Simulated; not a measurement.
All-electron atom: At52+ in [Ar] 3d10 4s2 4p3 (the NIST ground configuration).

Method: scalar-relativistic Kohn-Sham, r2SCAN, spin-unpolarised, spherical densities, finite nucleus; meta-GGA in the generalised Kohn-Sham scheme; Fermi nuclear charge, rms radius 5.5391 fm; computed with a radial shooting solver on a logarithmic mesh with Libxc functionals.

Energy parts (eV):
| part | energy |
|---|---|
| total | -566388.77 |
| kinetic | 654068.32 |
| electron-nucleus | -1315391.68 |
| Hartree | 103069.00 |
| exchange-correlation | -8134.41 |

Orbitals (lengths in bohr, moments of r in powers of bohr):
| orbital | occ. | eigenvalue (eV) | <r^4> |
|---|---|---|---|
| 1s | 2 | -98832.91 | 2.956e-07 |
| 2s | 2 | -20260.94 | 0.00004167 |
| 2p | 6 | -17661.32 | 0.00003536 |
| 3s | 2 | -6967.553 | 0.001381 |
| 3p | 6 | -6220.475 | 0.001529 |
| 3d | 10 | -5518.714 | 0.001132 |
| 4s | 2 | -3354.670 | 0.01947 |
| 4p | 3 | -3073.294 | 0.02277 |

The highest occupied level is 4p at -3073.3 eV. For comparison, the ionisation energy in NIST's Atomic Spectra Database is 3042 eV (theoretical). In exact Kohn-Sham theory the highest level is minus the ionisation energy, but local and semilocal functionals leave it too shallow, through self-interaction and a potential that decays too fast; potentials with the right tail come closer. The density falls to 0.001 e/bohr^3 at r = 0.84 bohr.

Beside tabulated values, note that spin-unpolarised runs miss the spin-polarisation part of the exchange energy of open shells, and scalar-relativistic runs lack spin-orbit coupling.

The run behind this took 0.11 s (wall time) on one thread (processor not recorded).
